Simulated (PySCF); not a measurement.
Isomers of C8H9NO, mass 135.068 u with the commonest isotopes. Method used: PBE0/pcSseg-1 in PySCF (dipole) on a GFN2-xTB geometry, gas phase. One conformer each, none proved a minimum here; rigid rotors.

Question: Order these by rotational constant B, largest first.
A. `[CH2:1]=[CH:2][CH2:3][O:4][c:5]1[cH:6][cH:7][n:8][cH:9][cH:10]1` with C1–C2–C3–O4 -138°, C2–C3–O4–C5 -74°, C3–O4–C5–C6 -5°
B. `[CH3:1][C:2]#[C:3][C:4]#[C:5][C@@H:6]([CH3:7])[NH:8][CH:9]=[O:10]` with C5–C6–N8–C9 127°, C6–N8–C9–O10 0°
C. `[H]/[N:9]=[CH:8]/[c:7]1[cH:6][cH:5][cH:4][c:3]([O:2][CH3:1])[cH:10]1` with C1–O2–C3–C4 180°, C6–C7–C8–N9 180°
D. `[O-:1][n+:2]1[cH:3][cH:4][c:5]([CH:6]2[CH2:7][CH2:8]2)[cH:9][cH:10]1` with C4–C5–C6–C7 145°

Answer: C (1113 MHz), D (771.5 MHz), A (736.7 MHz), B (430.0 MHz).

Question: Order these by rotational constant A, smallest first.
A. `[CH:1]#[C:2][C:3](=[CH2:4])[C:5](=[CH2:6])[CH2:7][C:8]([NH2:9])=[O:10]` with C2–C3–C5–C6 144°, C3–C5–C7–C8 -74°, C5–C7–C8–N9 80°, C7–C8–N9–H -3° and -177°
B. `[CH3:1][C:2]#[C:3][C:4]#[C:5][C@@H:6]([CH3:7])[NH:8][CH:9]=[O:10]` with C5–C6–N8–C9 127°, C6–N8–C9–O10 0°
C. `[CH2:1]=[CH:2][CH2:3][O:4][c:5]1[cH:6][cH:7][n:8][cH:9][cH:10]1` with C1–C2–C3–O4 -138°, C2–C3–O4–C5 -74°, C3–O4–C5–C6 -5°
D. `[O-:1][n+:2]1[cH:3][cH:4][c:5]([CH:6]2[CH2:7][CH2:8]2)[cH:9][cH:10]1` with C4–C5–C6–C7 145°
E. `[H]/[N:9]=[CH:8]/[c:7]1[cH:6][cH:5][cH:4][c:3]([O:2][CH3:1])[cH:10]1` with C1–O2–C3–C4 180°, C6–C7–C8–N9 180°

Answer: A (1756 MHz), E (1941 MHz), B (3431 MHz), C (3580 MHz), D (4296 MHz).

Question: Order these by rotational constant C, smallest first.
A. `[O-:1][n+:2]1[cH:3][cH:4][c:5]([CH:6]2[CH2:7][CH2:8]2)[cH:9][cH:10]1` with C4–C5–C6–C7 145°
B. `[CH3:1][C:2]#[C:3][C:4]#[C:5][C@@H:6]([CH3:7])[NH:8][CH:9]=[O:10]` with C5–C6–N8–C9 127°, C6–N8–C9–O10 0°
C. `[H]/[N:9]=[CH:8]/[c:7]1[cH:6][cH:5][cH:4][c:3]([O:2][CH3:1])[cH:10]1` with C1–O2–C3–C4 180°, C6–C7–C8–N9 180°
D. `[CH2:1]=[CH:2][CH2:3][O:4][c:5]1[cH:6][cH:7][n:8][cH:9][cH:10]1` with C1–C2–C3–O4 -138°, C2–C3–O4–C5 -74°, C3–O4–C5–C6 -5°
E. `[CH:1]#[C:2][C:3](=[CH2:4])[C:5](=[CH2:6])[CH2:7][C:8]([NH2:9])=[O:10]` with C2–C3–C5–C6 144°, C3–C5–C7–C8 -74°, C5–C7–C8–N9 80°, C7–C8–N9–H -3° and -177°

Answer: B (398.9 MHz), D (661.2 MHz), A (689.3 MHz), C (710.6 MHz), E (870.0 MHz).

| SMILES | point group | Ia (u·Å²) | Ib (u·Å²) | Ic (u·Å²) | κ | μa (D) | μb (D) | μc (D) |
| --- | --- | --- | --- | --- | --- | --- | --- | --- |
| [H]/N=C/c1cccc(OC)c1 | Cs | 260.32 | 454.07 | 711.18 | -0.35 | 0.85 | 0.05 | 0.01 |
| C#CC(=C)C(=C)CC(N)=O | C1 | 287.81 | 446.71 | 580.91 | -0.41 | 3.43 | 1.37 | 0.15 |
| [O-][n+]1ccc(C2CC2)cc1 | Cs | 117.64 | 655.02 | 733.15 | -0.95 | 4.84 | 0.68 | 0.00 |
| CC#CC#C[C@@H](C)NC=O | C1 | 147.31 | 1175.42 | 1266.97 | -0.98 | 3.05 | 1.28 | 2.82 |
| C=CCOc1ccncc1 | C1 | 141.16 | 685.97 | 764.30 | -0.95 | 3.21 | 0.04 | 0.64 |

Cost: 5 timed runs behind this (PBE0/pcSseg-1 NMR shielding; inputs of 19 atoms) took 28 s to 2 min of wall time each (median 48 s), on one thread of various AMD EPYC, Arm Neoverse and Intel Xeon processors (where recorded). Some hosts were shared with other jobs.
